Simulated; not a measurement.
Md25+, configuration [Xe] 4f14 5d8. Calculated with a radial shooting solver on a logarithmic mesh with Libxc functionals: scalar-relativistic Kohn-Sham, SCAN, spin-polarised, spherical densities, finite nucleus; open shells are filled with parallel spins first (spin-orbit coupling, left out, can overturn this in heavy ions); meta-GGA in the generalised Kohn-Sham scheme; Fermi nuclear charge, rms radius 5.89 fm (estimated from 0.836 A^(1/3) + 0.57 fm).

Radial electron density D(r) = 4 pi r^2 rho(r):

```
   r/bohr * D(r) (the largest magnitude, 204, reaches the edge; | marks zero)
0.0007413 |      *
0.0008425 |       *
0.0009653 |         *
 0.001097 |          *
 0.001257 |            *
 0.001429 |              *
 0.001637 |                *
  0.00186 |                  *
 0.002131 |                     *
 0.002422 |                        *
 0.002775 |                          *
 0.003154 |                             *
 0.003613 |                                *
 0.004107 |                                  *
 0.004705 |                                     *
 0.005348 |                                      *
 0.006127 |                                       *
 0.006963 |                                        *
 0.007978 |                                       *
  0.00914 |                                      *
  0.01039 |                                     *
   0.0119 |                                    *
  0.01353 |                                  *
   0.0155 |                                  *
  0.01761 |                                   *
  0.02018 |                                      *
  0.02293 |                                          *
  0.02628 |                                               *
  0.02986 |                                                   *
  0.03421 |                                                      *
  0.03889 |                                                      *
  0.04455 |                                                    *
  0.05063 |                                                *
  0.05801 |                                            *
  0.06593 |                                           *
  0.07554 |                                             *
  0.08585 |                                                 *
  0.09836 |                                                     *
   0.1118 |                                                    *
   0.1281 |                                               *
   0.1467 |                                        *
   0.1668 |                                  *
   0.1911 |                                  *
   0.2172 |                                     *
   0.2488 |                                       *
   0.2828 |                                     *
    0.324 |                              *
   0.3682 |                      *
   0.4218 |               *
   0.4794 |             *
   0.5493 |           *
   0.6243 |          *
   0.7153 |       *
   0.8129 |    *
   0.9314 | *
    1.059 |*
    1.213 *
    1.378 *
    1.579 *
    1.795 *
    2.056 *
```

D(r) has 4 maxima, at r = 0.00702, 0.0368, 0.104, 0.253 bohr, and minima at 0.0148, 0.0649, 0.181 bohr, inside which lie 1.81, 10.68, 30.04 electrons.

Cost: the calculation behind this took 0.27 s of wall time on one thread (processor not recorded).
